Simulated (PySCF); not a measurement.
# Gas-phase XPS of Cu(THT)Me, computed

Species: Cu(THT)Me, C5H11CuS (singlet state).
Cartesian coordinates in Å at the PBE0-D3(BJ)/def2-SVP level; atoms count from 1:
```xyz
18
C5H11CuS angstrom
Cu    -0.2855    1.3314   -1.3877
S     -0.2806    1.3184    0.8735
C      1.2930    0.3991    1.1748
C      0.8923   -0.9962    1.6407
C     -0.4139   -1.3520    0.9413
C     -1.3354   -0.1616    1.1408
H      1.8811    0.9528    1.9193
H      1.8529    0.3764    0.2299
H      1.6918   -1.7214    1.4251
H      0.7367   -0.9945    2.7321
H     -0.2385   -1.4986   -0.1378
H     -0.8624   -2.2749    1.3410
H     -2.1695   -0.1218    0.4275
H     -1.7386   -0.1166    2.1640
C     -0.2716    1.2326   -3.2966
H     -1.2957    1.2379   -3.7103
H      0.2236    0.3148   -3.6606
H      0.2639    2.0911   -3.7393
```

Level of theory: delta-SCF UKS SCAN, pcX-2 on the ionised atom (unc-x2c-TZVPall on a metal), pcseg-1 elsewhere, spin-free X2C in PySCF. These are vertical core ionisation energies against the vacuum level, from separate self-consistent calculations with and without the core hole.

Task: Give the core binding energies atom by atom.

Result: 
```
atom(s)                    environment     level  binding energy (eV)  2p1/2 (eV)  above the level's lowest (eV)  count
    Cu1       copper bonded to C and S  Cu 2p3/2               936.92      957.58                           0.00      1
     S2    sulfur bonded to 2 C and Cu      S 1s              2477.68           –                           0.00      1
  C3/C6  carbon bonded to C, S and 2 H      C 1s               291.48           –                          +3.33      2
  C4/C5   carbon bonded to 2 C and 2 H      C 1s               291.36           –                          +3.21      2
    C15    carbon bonded to Cu and 3 H      C 1s               288.15           –                           0.00      1
```

The listed C 1s values span 3.33 eV, from C15 (bonded to 3 H and Cu) to C3/C6 (bonded to S, C and 2 H).

Task: Which photon energy gives electrons from Cu 2p3/2 of Cu1 a kinetic energy of 150 eV, and what is their de Broglie wavelength?

Result: hν = 936.92 + 150 = 1086.92 eV, recoil neglected; λ = 12.264 Å/√(E/eV) = 1.00 Å.

Task: Express the binding energy of Cu 2p3/2 of Cu1 in atomic units and per mole.

Result: 936.92 eV = 34.4312 Eh = 90399 kJ/mol.

Topologically equivalent atoms share the value of their first member; where this conformer doesn't relate them by symmetry, their own values could differ. Not every level is listed. Spin–orbit coupling isn't in the SCF: each 2p doublet comes from a relaxed spin-free hole plus a matrix of the shell (mean-field spin–orbit coupling and the ground-state 2p splitting), with 2p3/2 averaged over its two sublevels. 2p1/2 minus 2p3/2 (ligand field included): Cu 20.66 eV. Satellites of the metal's 2p lines aren't described. Geometry: PBE0-D3(BJ)/def2-SVP; no solvent, vibrations or thermal averaging. Metal 2p energies of this one-determinant scheme are less reliable than its 1s energies.

Run time: a run of the PySCF calculation behind this (18 atoms in its input) took 72 s (wall time) on one thread of Intel Xeon 6975P-C, with a peak memory of 0.92 GiB. The host was shared with other jobs, which can slow a run.
